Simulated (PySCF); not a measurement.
**Dipole moment and polarisability of `FC[C@@H]([SiH3])C[SiH3]`**

Species: C₃H₁₁FSi₂.
Cartesian coordinates in Å at the GFN2-xTB level; atoms count from 1:
```xyz
17
C3H11FSi2 angstrom
F      0.5891   -2.0720   -0.4209
C     -0.4666   -1.4786    0.2417
C     -0.5327    0.0049   -0.0585
Si    -2.2021    0.7264    0.5243
C      0.6400    0.7596    0.5735
Si     2.3758    0.1809    0.0222
H     -1.3649   -2.0064   -0.0950
H     -0.3058   -1.6682    1.3075
H     -0.4582    0.1111   -1.1466
H     -2.2394    2.1443    0.1704
H     -3.3012    0.0092   -0.1243
H     -2.3030    0.5695    1.9765
H      0.5629    0.6940    1.6618
H      0.5357    1.8183    0.3258
H      3.3060    1.2648    0.3634
H      2.7813   -1.0230    0.7424
H      2.3761   -0.0228   -1.4246
```

Level: B3LYP/def2-SVPD (PySCF), static field, nuclei fixed, core orbitals frozen in the response. The polarisability tensor in these axes (au):

```
x   111.64  -2.59  -3.12
y    -2.59  88.06   1.74
z    -3.12   1.74  80.51
```

Question: Give the principal values, the mean and the anisotropy Δα = √{½[(α1 − α2)² + (α2 − α3)² + (α1 − α3)²]}.

Answer: Principal values 79.92, 88.03 and 112.26 au; mean 93.40 au = 13.84 Å³ = 15.40 × 10⁻⁴⁰ C²·m²/J; Δα = 29.14 au (31 % of the mean).

Question: What is the dipole moment, and where does it point?

Answer: (-1.53, 0.76, 0.64) D, 1.82 D in size, pointing from the negative to the positive side. Measured along this direction, the outermost atoms are H16 and H17 at the negative end and H12 and H10 at the positive end.

Question: In a dilute gas of rigid molecules at 298 K, how does the orientational term μ²/3kT compare with the electronic polarisability?

Answer: In Gaussian units μ²/3kT = 26.86 Å³ against 13.84 Å³, a ratio of 1.94; the Debye molar polarisation (4π/3)N_A(α + μ²/3kT) is 102.7 cm³/mol, leaving out the vibrational part.

Question: Give the principal axes and the span of the nuclei along them.

Answer: Largest value along (0.99, -0.11, -0.10), where the nuclei span 6.34 Å; middle along (0.13, 0.98, 0.17), 4.05 Å; least along (0.08, -0.18, 0.98), 2.84 Å. The response follows the extents in order.

Question: What molar refraction does this α imply?

Answer: Lorentz–Lorenz: R = (4π/3)N_A α = 2.5225 cm³/(mol·Å³) × 13.84 Å³ = 34.9 cm³/mol, in the limit of long wavelengths.

Question: Form Σ f/ω² (atomic units) for the 8 lowest TDDFT singlets, given as eV and f, and set it beside the mean polarisability, which is this sum over all singlets: 6.93, 0.0006; 7.51, 0.0049; 7.67, 0.2230; 7.77, 0.1998; 7.79, 0.0468; 7.96, 0.0002; 8.10, 0.0145; 8.25, 0.0056.

Answer: They add up to 6.13 au, 6.6 % of the 93.40 au; the largest single term is 2.81 au, from the state at 7.67 eV. Terms in order: 0.01, 0.06, 2.81, 2.45, 0.57, 0.00, 0.16, 0.06 au. Higher excitations give the rest. The strengths listed sum to 0.495.

Question: Refractivity n − 1 of an ideal gas of it at 298.15 K and 1 atm, from the electronic α?

Answer: N = p/kT = 2.4615 × 10¹⁹ cm⁻³, so n − 1 = 2π × N × 13.84 × 10⁻²⁴ cm³ = 2141 × 10⁻⁶ at long wavelengths, for an ideal gas.

One conformer (not necessarily the lowest) at the GFN2-xTB geometry, without solvent, vibrations or thermal averaging.

The TDDFT B3LYP/def2-SVPD run behind this (17 atoms in its input) took 32 s of wall time on one thread of Arm Neoverse V2, with a peak memory of 0.89 GiB. The host was shared with other jobs.
